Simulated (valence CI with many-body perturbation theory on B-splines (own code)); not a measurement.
# Ac⁷⁺: what the settings do

Computed by configuration interaction combined with many-body perturbation theory (CI+MBPT): four valence electrons over a frozen Dirac-Fock core [Xe] 4f14 5d10, a basis of 6 s, 6 p, 5 d, 3 f, 1 g functions for each j, with the one-electron correlation potential Σ1, the two-electron term Σ2, the three-electron term Σ3, Breit, model QED; selected CI, second order for the rest, scaled by the run's own slope (own B-spline code, finite nucleus).

No measured spectrum was set against this ion. As an estimate, levels hold to about 250 cm⁻¹ or 0.2 % of their energy and the worst to 1 %, as in measured heavy ions of charge 2 to 7; those with d or f electrons hold less well.

The reference run has the lowest level (6s^2 6p1/2^2) J=0 and an ionisation energy of 101.001 eV. Its largest variational space holds 10000 state functions.

Levels are named by their leading jj configuration (3d3/2^4 stands for four electrons in 3d with j = 3/2), which in mixed levels can hold well under half, so a name can repeat and another be missing.

Changed runs:
A. factor on the speed of light 1 → 100; QED terms on → off
B. correlating orbitals by l 3 3 3 2 1 → 4 4 3 0 0
C. natural orbitals for correlation on → off
D. box radius (bohr) 13.131 → 1.14 (bad on purpose)

Excitation energies of the reference run in cm⁻¹, and shifts in cm⁻¹:

| Level | Reference | A | B | C |
| --- | --- | --- | --- | --- |
| (6s^2 6p1/2 6p3/2) J=1 | 62635 | -62634 | -229 | -307 |
| (6s^2 6p1/2 6p3/2) J=2 | 69279 |  | -29 | -91 |
| (6s^2 6p3/2^2) J=2 | 137594 |  | -131 | -263 |
| (6s^2 6p3/2^2) J=0 | 154849 | -127197 | +463 | +403 |
| (5f5/2 6s^2 6p1/2) J=3 | 187855 |  | +1974 | +489 |
| (5f7/2 6s^2 6p1/2) J=3 | 196286 |  | +1981 | +515 |
| (6s 6p1/2^2 6p3/2) J=2 | 196710 | -114314 | -341 | -669 |
| (5f5/2 6s^2 6p1/2) J=2 | 197614 | -112062 | +2448 | +861 |
| (5f7/2 6s^2 6p1/2) J=4 | 198815 |  | +2331 | +746 |
| (6s 6p1/2^2 6p3/2) J=1 | 218343 | -108210 | +65 | -103 |
| (6s 6p1/2 6p3/2^2) J=2 | 252361 | -142229 | -434 | -883 |
| (6s^2 6p1/2 6d3/2) J=2 | 255191 |  | +272 | -292 |
| Ionisation energy (eV) | 101.001 | -7.365 | -0.086 | -0.081 |

A blank means that the level has no clear partner in that run.

Run D: It gave no result. The program said: "need at least one array to concatenate".

Run times: 5 timed runs behind this (1 unconverged or failed) lasted 51 s to 1.9 min of wall time each (median 1.9 min), on one thread of AMD EPYC 7R43 (Zen 3). The hosts were shared with other jobs, which can slow a run.
